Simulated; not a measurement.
Species: Ni25+. Configuration: [He] 2s1. Method: scalar-relativistic Kohn-Sham, r2SCAN, spin-unpolarised, spherical densities, finite nucleus; meta-GGA in the generalised Kohn-Sham scheme; Fermi nuclear charge, rms radius 3.7757 fm; without spin polarisation the odd electron is poorly described; computed with a radial shooting solver on a logarithmic mesh with Libxc functionals.

Normalised radial functions P(r) = r R(r), r in bohr:

r              2s
0.00424    0.3954
0.004668   0.4290
0.005138   0.4648
0.005656   0.5029
0.006225   0.5432
0.006853   0.5857
0.007543   0.6303
0.008237   0.6728
0.009067   0.7208
0.009981   0.7702
0.01099    0.8204
0.01209    0.8708
0.01331    0.9209
0.01465    0.9696
0.01613    1.0159
0.01775    1.0586
0.01954    1.0960
0.02151    1.1265
0.02368    1.1480
0.02607    1.1585
0.02869    1.1555
0.03158    1.1363
0.03477    1.0985
0.03827    1.0393
0.04212    0.9561
0.04637    0.8468
0.05104    0.7094
0.05618    0.5430
0.06185    0.3473
0.06808    0.1237
0.07494   -0.1253
0.08249   -0.3951
0.0908    -0.6804
0.09995   -0.9735
0.11      -1.2638
0.1211    -1.5396
0.1333    -1.7877
0.1467    -1.9952
0.1615    -2.1498
0.1764    -2.2362
0.1942    -2.2638
0.2137    -2.2193
0.2352    -2.1049
0.259     -1.9287
0.285     -1.7039
0.3138    -1.4478
0.3454    -1.1798
0.3802    -0.9190
0.4185    -0.6815
0.4606    -0.4792
0.5071    -0.3180
0.5582    -0.1980
0.6144    -0.1150
0.6763    -0.0620
0.7444    -0.0307

2s: eigenvalue -2348.0 eV, 1 radial node at r = 0.0715 bohr, <r> = 0.222 bohr, 90 % of the charge inside 0.338 bohr.

The calculation behind this took 0.03 s on one thread (processor not recorded).
